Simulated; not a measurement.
Two members of one family (Series SnH3X), computed with an electronic-structure code in the gas phase; def2 core potentials for I, Sn, no spin–orbit coupling. The two geometries come from different levels. Binding counts from free atoms in the multiplicity of their measured ground term, without zero-point energy. The structures are stationary points that may keep the symmetry of their start.

First: SnIH3 (singlet, charge 0, PBE-D4/def2-TZVP geometry).

```xyz
5

Sn   -0.072    0.061    0.220
I     0.741   -0.630   -2.269
H     1.341    0.282    1.168
H    -1.038   -1.227    0.809
H    -0.971    1.514    0.071
```

```tsv
level	HOMO (eV)	LUMO (eV)	gap (eV)	binding per atom (eV)
LDA (SPW92)/def2-TZVP	-6.52	-2.51	4.01	2.48
PBE-D4/def2-SVP	-6.28	-2.15	4.12	2.14
B97M-V/def2-TZVP	-6.73	-2.00	4.72	2.25
PBE0-D4/def2-TZVP	-7.53	-1.47	6.05	2.16
ωB97M-V/def2-TZVP	-9.64	0.23	9.87	2.17
```

Second: SnFH3 (singlet, charge 0, B3LYP-D4/def2-TZVP geometry).

```xyz
5

Sn    0.064    0.113    0.001
F    -0.894   -1.575   -0.024
H     0.726    0.209    1.571
H    -1.128    1.290   -0.316
H     1.232   -0.037   -1.232
```

Task: What does the change do? Estimate second minus first.

Result: 
```json
{"level": "LDA (SPW92)/def2-TZVP", "Δ HOMO (eV)": "-1.46", "Δ LUMO (eV)": "0.60", "Δ gap (eV)": "2.06", "Δ binding per atom (eV)": "0.48"}
{"level": "PBE-D4/def2-SVP", "Δ HOMO (eV)": "-1.25", "Δ LUMO (eV)": "0.82", "Δ gap (eV)": "2.07", "Δ binding per atom (eV)": "0.40"}
{"level": "B97M-V/def2-TZVP", "Δ HOMO (eV)": "-1.67", "Δ LUMO (eV)": "0.48", "Δ gap (eV)": "2.15", "Δ binding per atom (eV)": "0.42"}
{"level": "PBE0-D4/def2-TZVP", "Δ HOMO (eV)": "-1.86", "Δ LUMO (eV)": "0.61", "Δ gap (eV)": "2.47", "Δ binding per atom (eV)": "0.37"}
{"level": "ωB97M-V/def2-TZVP", "Δ HOMO (eV)": "-2.00", "Δ LUMO (eV)": "0.42", "Δ gap (eV)": "2.42", "Δ binding per atom (eV)": "0.42"}
```

Timing: 16 timed runs behind this (inputs of 5 atoms) took 0.25 to 30 s of wall time each (median 2 s), on 4 threads of Arm Neoverse V2. Of these: PBE-D4/def2-SVP single point (2 runs), 0.25 to 0.4 s each; B97M-V/def2-TZVP single point (2 runs), 1.6 to 2.8 s each; wB97M-V/def2-TZVP single point (2 runs), 1.4 to 3.7 s each; PBE-D4/def2-TZVP relaxation, 3 s; B3LYP-D4/def2-TZVP relaxation, 3.3 s; PBE0-D4/def2-TZVP single point (6 runs), 1.1 to 30 s each. The times give a sense of scale, and aren't a controlled comparison. The hosts were shared, and the program was a development build.
